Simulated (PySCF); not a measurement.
Point-charge models of `[H]B([H])([H])<-O1CCCC1` (B(THF)H3) against its computed dipole.

Coordinates (PBE0-D3(BJ)/def2-SVP, Å) and charges (e) from the PBE0/pcSseg-1 density (PySCF):

```
atom       x       y       z  Mulliken      IAO  Hirshfeld  ESP-fitted
  B1   0.477   0.501  -2.107   -0.0033  -0.3042    -0.0659     -0.0616
  O2   0.318   0.488  -0.499   -0.5708  -0.1857    +0.0129     -0.0812
  C3   1.051  -0.508   0.233   +0.0998  -0.0545    +0.0320     -0.0033
  C4   0.384  -0.508   1.591   -0.2632  -0.2653    -0.0655     -0.0989
  C5  -1.083  -0.311   1.215   -0.3063  -0.2694    -0.0640     -0.0942
  C6  -1.011   0.656   0.043   +0.1231  -0.0596    +0.0339     +0.0710
  H7   2.106  -0.209   0.224   +0.1548  +0.1688    +0.0634     +0.1025
  H8   0.944  -1.473  -0.291   +0.1375  +0.1454    +0.0520     +0.0947
  H9   0.570  -1.437   2.148   +0.1463  +0.1537    +0.0563     +0.0654
 H10   0.751   0.334   2.199   +0.1386  +0.1425    +0.0471     +0.0700
 H11  -1.520  -1.269   0.892   +0.1427  +0.1448    +0.0486     +0.0730
 H12  -1.697   0.078   2.039   +0.1458  +0.1530    +0.0545     +0.0547
 H13  -1.731   0.443  -0.758   +0.1571  +0.1654    +0.0599     +0.0743
 H14  -1.103   1.711   0.342   +0.1397  +0.1554    +0.0549     +0.0765
 H15   1.685   0.478  -2.282   -0.0783  -0.0238    -0.1030     -0.1118
 H16  -0.063   1.541  -2.449   -0.0732  -0.0232    -0.1038     -0.1139
 H17  -0.106  -0.515  -2.480   -0.0903  -0.0434    -0.1125     -0.1172
```

Compute μ = Σ q r for each scheme (1 e·Å = 4.803 D) and compare with the dipole of the full density.

The full density gives (-1.23, -1.26, 5.57) D, 5.85 D in size; dipole vectors point from the negative to the positive end.

| scheme | μx | μy | μz | size (D) | share of the full size (%) | angle to the full dipole (°) |
| --- | --- | --- | --- | --- | --- | --- |
| Mulliken | -1.62 | -1.85 | 5.18 | 5.73 | 98 | 8 |
| IAO | -1.42 | -1.52 | 5.74 | 6.11 | 104 | 2 |
| Hirshfeld | -1.05 | -1.01 | 5.18 | 5.38 | 92 | 2 |
| ESP-fitted | -1.23 | -1.28 | 5.58 | 5.86 | 100 | 0 |

Which set comes closest?

Length of the difference vector: ESP-fitted 0.02 D, IAO 0.36 D, Hirshfeld 0.50 D, Mulliken 0.81 D. Closest: ESP-fitted. 

What is left for the Hirshfeld atoms' own dipoles?

The shares of the density sum to the whole, so what Σ q r misses lies in dipoles about the nuclei. The atomic dipoles sum to (-1.23, -1.26, 5.57) − (-1.05, -1.01, 5.18) = (-0.18, -0.25, 0.39) D, 0.50 D in size.

With the origin at the mean of the coordinates, (-0.002, 0.000, 0.004) Å, which are the largest single terms, by size, of the Hirshfeld dipole along the direction of the full one?

H16 +1.33, H15 +1.30, H17 +1.21, B1 +0.70, H9 +0.60 D; all 17 atoms together +5.38 D. The single terms depend on the origin, their sum doesn't.

Give the size of the full dipole in other units.

5.85 D = 2.300 au = 1.217 e·Å = 19.50 × 10⁻³⁰ C·m.

Isolated species at its PBE0-D3(BJ)/def2-SVP geometry (one conformer only).

Run time: the PBE0/pcSseg-1 NMR shielding run behind this (17 atoms in its input) took 52 s (wall time) on one thread of AMD EPYC, with a peak memory of 0.84 GiB. The host was shared with other jobs, which can slow a run.
